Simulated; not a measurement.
Z-matrix (Å, degrees):
```
Hf
C 1 3.133
N 1 2.010 2 87.1
C 1 3.136 2 74.4 3 17.0
Cl 1 2.368 2 125.9 3 116.4
Cl 1 2.368 2 106.0 3 -106.3
N 1 2.010 2 21.1 3 141.1
H 1 2.659 2 40.4 3 142.4
H 1 2.658 2 99.6 3 -14.8
H 2 1.093 1 80.1 3 34.4
H 2 1.096 1 121.2 3 138.7
H 2 1.096 1 125.6 3 -69.9
H 4 1.096 1 121.2 2 154.7
H 4 1.096 1 125.5 2 -54.1
H 4 1.093 1 80.2 2 50.3
```

Total charge 0; spin multiplicity 1. Hf takes the def2 core potential.

(1) List the ωB97M-V/def2-TZVPP orbital energies in eV (the Gaussian-basis code of the program). (Estimate.)

Results:

(1) The program gave: Occupied: -2771.34, -2771.34, -394.33, -394.33, -282.30, -282.30, -261.75, -261.75, -199.16, -199.16, -199.13, -199.13, -199.13, -199.12, -71.30, -39.66, -39.61, -39.54, -27.05, -26.89, -24.82, -24.64, -21.30, -21.17, -16.21, -15.98, -14.81, -14.65, -14.55, -14.19, -12.74, -12.41, -12.19, -12.16, -11.67, -11.60, -11.40, -11.24, -9.77, -9.32. Lowest empty: 0.93, 1.34, 1.61, 1.74, 2.32, 2.39, 2.91, 3.20.

Wall times of runs on this molecule (15 atoms): B97M-V/def2-TZVPP single point, 4.6 s; wB97M-V/def2-TZVPP single point, 5.5 s. They ran on one NVIDIA H100 GPU, with 2 threads of AMD EPYC 7R13. The hosts and some GPUs were shared, so the times are rough. The program was a development build.
